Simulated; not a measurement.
Initial-state core-level shifts of neutral roentgenium when its valence configuration changes from [Rn] 5f14 6d10 7s1. Method: Dirac Kohn-Sham, PBE, spin-unpolarised, spherical densities, finite nucleus; open shells fill j = l - 1/2 first; Fermi nuclear charge, rms radius 6.05 fm (estimated from 0.836 A^(1/3) + 0.57 fm); computed with a radial shooting solver on a logarithmic mesh with Libxc functionals. Shifts are changes of the shell-averaged eigenvalues in eV (positive: less bound); the change of the density at the nucleus, which sets a Mossbauer isomer shift, is in e/bohr^3, on a base of 3.199e+07.

| valence | 4d | 4f | 5s | 6p | density at nucleus |
|---|---|---|---|---|---|
| 5f14 6d9 7s2 | -1.460 | -1.459 | -1.452 | -1.312 | +1552 |
| 5f13 6d10 7s2 | -10.438 | -10.566 | -9.871 | -4.141 | +2505 |
| 5f13 6d9.5 7s2 7p0.5 | -11.973 | -12.101 | -11.399 | -5.573 | +2733 |
| 5f14 6d9.5 7s1.5 | -0.712 | -0.711 | -0.708 | -0.641 | +760 |
| 5f13 6d9 7s2 7p1 | -13.499 | -13.627 | -12.917 | -6.978 | +2977 |
| 5f14 6d9 7s1 7p1 | -2.771 | -2.771 | -2.764 | -2.612 | +309 |
| 5f14 6d10 7s0.5 7p0.5 | -0.667 | -0.667 | -0.668 | -0.668 | -616 |
| 5f14 6d10 7p1 | -1.296 | -1.297 | -1.299 | -1.297 | -1250 |
| 5f14 6d8 7s1 7p2 | -5.582 | -5.581 | -5.562 | -5.203 | +682 |

Timing: 10 timed runs behind this took 0.16 to 0.18 s of wall time each (median 0.17 s), on one thread (processor not recorded).
